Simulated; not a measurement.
```yaml
crystal:
  periodic: [false, false, false]
  atoms:
    - {symbol: C, position_ang: [-0.564058, 1.391577, -0.524653]}
    - {symbol: B, position_ang: [-0.391092, -0.148215, -0.468435]}
    - {symbol: Si, position_ang: [0.831375, -1.145976, 0.795363]}
    - {symbol: Br, position_ang: [-1.417040, -1.254043, -1.660668]}
    - {symbol: H, position_ang: [0.393658, 1.909905, -0.413968]}
    - {symbol: H, position_ang: [-1.146147, 1.678431, 0.363961]}
    - {symbol: H, position_ang: [-1.090129, 1.765640, -1.403798]}
    - {symbol: H, position_ang: [0.089696, -2.225512, 1.501374]}
    - {symbol: H, position_ang: [1.451130, -0.249345, 1.811286]}
    - {symbol: H, position_ang: [1.925808, -1.773763, 0.002437]}
basis:
  gaussian: {orbitals: def2-SVP, fitting: {mean_field: cc-pVTZ-jkfit}}
magnetization: {spin_polarized: true, initial_magnetization: 8}
hamiltonian: {xc: {name: r2SCAN50}}
output: {forces: true}
```

```sh
$ dft run in.yaml --threads 4 --pin off --events-out ev --progress --plain --max-ram 10444MiB
```

Shortened log:

```
Functional definition: r2SCAN50
666 factors; integrals over basis functions are off by at most 1.2e-1 eV
mean field evaluation 1: about -79678.9909 eV, gradient 3.9e1 eV
mean field evaluation 2: about -79643.3563 eV, gradient 8.1e1 eV
mean field evaluation 4: about -79691.3490 eV, gradient 5.2e0 eV
mean field evaluation 8: about -79691.7578 eV, gradient 6.6e-1 eV
mean field evaluation 16: about -79691.8314 eV, gradient 1.7e-1 eV
mean field evaluation 32: about -79693.3579 eV, gradient 5.8e-2 eV
mean field -79693.35860087 eV, -2928.6769104834 hartree, gradient 5.8e-6 eV, S^2 20.015735; 6 other end points of the search recorded, 0 dependent functions left out
reference -79693.35860805 eV, -2928.6769107473 hartree; 37, 29 occupied and 71, 79 virtual orbitals, 666 factors
Total energy: -79693.35860805 eV, -2928.6769107473 hartree
Atom 0 at    -0.564058     1.391577    -0.524653 Å, force    -0.620421     0.307382     0.772226 eV/Å
Atom 1 at    -0.391092    -0.148215    -0.468435 Å, force     1.716606     0.631387     0.168058 eV/Å
Atom 2 at     0.831375    -1.145976     0.795363 Å, force    -1.578279     2.151709     0.931696 eV/Å
Atom 3 at    -1.417040    -1.254043    -1.660668 Å, force    -2.124620    -1.232464    -2.083014 eV/Å
Atom 4 at     0.393658     1.909905    -0.413968 Å, force     0.235446    -0.231024    -0.360478 eV/Å
Atom 5 at    -1.146147     1.678431     0.363961 Å, force    -0.167112     0.154482    -0.062805 eV/Å
Atom 6 at    -1.090129     1.765640    -1.403798 Å, force    -0.022953     0.108768    -0.197223 eV/Å
Atom 7 at     0.089696    -2.225512     1.501374 Å, force    -2.444436    -3.180038     0.818937 eV/Å
Atom 8 at     1.451130    -0.249345     1.811286 Å, force     2.041178     3.729928     3.718579 eV/Å
Atom 9 at     1.925808    -1.773763     0.002437 Å, force     2.964591    -2.440129    -3.705976 eV/Å
Dipole moment:    -0.586621    -0.086714    -0.566574 e Å
```

In this input the spin is set far too high for this molecule. Self-consistency was reached. The result belongs to that input, not to the molecule as meant.
